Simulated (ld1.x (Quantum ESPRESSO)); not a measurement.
**Co (Z = 27): RRKJ pseudisation with LDA (PZ), scalar-relativistic reference atom.**

| Property | Result |
| --- | --- |
| Element | Co |
| Generator | ld1.x (Quantum ESPRESSO) 7.5 |
| Type | norm-conserving RRKJ (Kleinman–Bylander form) |
| Functional | LDA (PZ) |
| Relativity | scalar-relativistic |
| Frozen core | [Ar] |
| Valence charge | 9 |
| Reference configuration | 3d8 4s1 4p0 |
| Partial waves | 4s (bound): rc 1.95 bohr; 4p (bound, empty): rc 3.85 bohr; 3d (bound): rc 0.90 bohr |
| Local potential | all-electron potential smoothed inside 3.10 bohr (lloc = -1) |
| Core correction | Bessel-smoothed model core, default radius (core density twice the valence density) |
| rho0 | 0.001 |

(1) Does this generation succeed?

Results:

(1) No. ld1.x (Quantum ESPRESSO) 7.5 stopped with "compute_chi: n is too large": the Bessel-function wave could not be built (negative determinant in compute_phi), and the routine for χ then failed on it.

Run time: the run behind this lasted 0.07 s of wall time on one thread (processor not recorded).
